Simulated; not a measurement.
Trial structure: H8O3Si3 (intended: SMILES O[SiH2][Si@H](O)O[SiH3]), positions of O1 and Si3 exchanged.

```xyz
14

O     -0.0850    -0.4918    -0.8700
Si    -1.8558     0.2089     0.3022
Si    -1.3744     1.4276     1.4102
O     -0.5929    -1.7247    -1.9501
O      1.0937    -1.1439     0.2054
Si     2.1964     0.1276     0.5674
H     -0.9074     0.9373     2.1328
H     -2.4341    -0.9261     1.0371
H     -2.8607     0.7560    -0.6210
H      0.4380     0.6320    -1.6688
H     -1.1994    -1.2670    -2.5851
H      1.4883     1.2884     1.1290
H      3.1704    -0.3502     1.5596
H      2.9229     0.5258    -0.6487
```
Charge 0, spin multiplicity 1.

Level of theory: B3LYP (VWN5)/def2-TZVP, restricted as run.

After 96 energy evaluations the energy has fallen by 415.2 kcal/mol and it ends as a complex of H6OSi3 + H2O2 (closest contact O5···H10 1.9 Å). Against the start: Newly counted as bonds: O1–O4 (1.72 → 1.45 Å), O1–H10 (1.47 → 0.98 Å), Si2–O5 (3.25 → 1.72 Å), Si3–H12 (2.88 → 1.72 Å). The end point (C1): minimum of the loosely bound pieces.

Final geometry:
```xyz
14

O     -0.2955    -2.0890    -2.0027
Si    -1.5089     0.4965     1.2185
Si     0.1942     1.6958     2.4171
O      0.8979    -1.2774    -2.1178
O     -0.6004    -0.1080    -0.1059
Si     0.9524     0.4178    -0.1775
H      0.8078     0.3443     2.7577
H     -2.1394    -0.6651     1.8998
H     -2.6207     1.2773     0.6130
H     -0.7676    -1.5764    -1.3146
H      0.7718    -0.8709    -2.9888
H      1.0242     1.6000     0.9155
H      2.0122    -0.5108     0.2259
H      1.2721     1.2657    -1.3400
```

Another start of this set ends 162.1 kcal/mol lower at this level (the intended structure, SMILES O[SiH2][Si@H](O)O[SiH3]; C1). On the way the run lingered on a plateau 2.79 kcal/mol above its end. Distances between the pieces and their soft modes are only loosely converged. Bonds are judged by distance (1.2 times the sum of covalent radii, 1.32 for bridging hydrogen, 1.5 where pieces are held stiffly; atoms across a flat four-ring of two O, N, S or halogen bridges, and doubly bridged s-block atoms, are not joined).
